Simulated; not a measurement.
A set of 12 reactions (ligand exchange), with CCSD(T)/CBS values in kJ/mol:

```csv
reaction,ΔE
`FB(F)[Si](Cl)(Cl)Cl` + NH₃ → `N[Si](Cl)(Cl)Cl` + `FBF`,-97.1
`COB(O)O` + `CSS` → `CSSB(O)O` + CH₃OH,58.1
`BN(C)[SiH2]F` + `[OH][Al]([Cl])[Cl]` → `B[O][Al]([Cl])[Cl]` + `CN[SiH2]F`,1.6
`NC([SiH3])[SiH2]Cl` + `O[SiH](F)[SeH]` → `F[SiH]([SeH])O[SiH3]` + `NC[SiH2]Cl`,-108.6
`C[B]([AlH2])[GeH3]` + `C[SiH2]N` → `C[SiH2][NH][GeH3]` + `C[BH][AlH2]`,-5.6
`CC[SiH](N)[SiH3]` + `OB(O)Cl` → `OB(Cl)O[SiH3]` + `CC[SiH2]N`,-91.6
`F[SiH2][SiH3]` + `CN[SiH2]O` → `CN([SiH2]O)[SiH2]F` + SiH₄,-90.9
`CC[SiH](N)[SiH3]` + `B1CN1` → `[SiH3]N1BC1` + `CC[SiH2]N`,-74.1
`[SiH3][SiH]1[AlH][S]1` + `[OH][Mg][O][SiH3]` → `[SiH3][O][Mg][O][SiH3]` + `[AlH]1[SiH2][S]1`,-111.5
`B[CH2][GeH2][CH3]` + `C[SiH](O)Br` → `BO[SiH](C)Br` + `[CH3][GeH2][CH3]`,-111.3
`CC(=O)O[SiH3]` + `CN[SiH](O)O` → `CN([SiH3])[SiH](O)O` + `CC(=O)O`,31.4
`[CH3][AlH][CH2][GaH2]` + `[NH2][AlH2]` → `[CH3][AlH][NH][AlH2]` + `[CH3][GaH2]`,-74.8
```

Isolated molecules relaxed with PBE0-D4/def2-TZVP; ΔE leaves out vibrations. CCSD(T)/CBS adds triple-zeta CCSD(T) − MP2 to the extrapolated MP2 energy (def2 sets, frozen cores). This one scheme is used for every species. DFT in def2-TZVPP. B3LYP here is the variant with VWN-RPA as its local correlation; programs differ in this. For Br, Ga, Ge, Mg, Se outer-core shells are correlated without core-valence functions, which leaves a few kJ/mol of doubt a bond. Scalar relativity is left out up to krypton. Each species was taken in one conformer, which may not be the lowest.

Question: Give the mean, mean absolute and largest difference (level minus CCSD(T)/CBS, kJ/mol) for: PBE-D4, B3LYP-D4, ωB97M-V, B2PLYP, r2SCAN, PBE0, HF/def2-TZVPP, MP2/def2-TZVPP, CCSD(T)/def2-TZVPP, MP2/def2-QZVPP, SCS-MP2/def2-QZVPP, HF/CBS(def2), MP2/CBS(def2), CCSD/CBS(def2). (An estimate is asked.)

Answer: The calculation gave: 
```csv
level,mean,mean absolute,largest
PBE-D4,12.4,15.7,29.8
B3LYP-D4,0.0,3.2,-7.5
ωB97M-V,-0.8,2.1,3.7
B2PLYP,-2.5,4.4,-6.8
r2SCAN,3.5,4.2,9.1
PBE0,7.8,9.1,20.3
HF/def2-TZVPP,-13.9,21.0,-30.3
MP2/def2-TZVPP,-4.1,4.7,-10.8
CCSD(T)/def2-TZVPP,-0.6,1.7,-4.4
MP2/def2-QZVPP,-4.1,4.6,-9.8
SCS-MP2/def2-QZVPP,-6.4,7.2,-12.9
HF/CBS(def2),-15.2,22.6,-33.5
MP2/CBS(def2),-3.5,4.2,-8.6
CCSD/CBS(def2),-1.6,3.2,6.0
```

The largest T1 diagnostic in the set is 0.015, for `[SiH3][SiH]1[AlH][S]1` (customary mark 0.02).

CCSD(T)/CBS is a level of theory with its own doubt, and the functionals carry their triple-zeta basis error, so these figures describe this set and don't rank the functionals.

Wall-clock times of runs on species here (4 to 16 atoms): PBE-D4/def2-TZVPP single point (46 runs), 0.6 to 8.5 s each on 2 to 4 threads, plus one NVIDIA H100 GPU for 3 of the runs; B97M-V/def2-TZVPP single point (39 runs), 1.2 to 29 s each on 2 to 4 threads, plus one NVIDIA H100 GPU for 2 of the runs; PBE0-D4/def2-TZVP relaxation (46 runs), 2 s to 2.9 min each on 2 to 4 threads, plus one NVIDIA H100 GPU for 4 of the runs; PBE0-D4/def2-TZVP vibrational analysis (39 runs), 7.5 s to 4.8 min each on 2 to 4 threads, plus one NVIDIA H100 GPU for 3 of the runs. They ran on various AMD EPYC, Arm Neoverse and Intel Xeon processors (where recorded). Some hosts and some GPUs were shared, and the program was a development build.
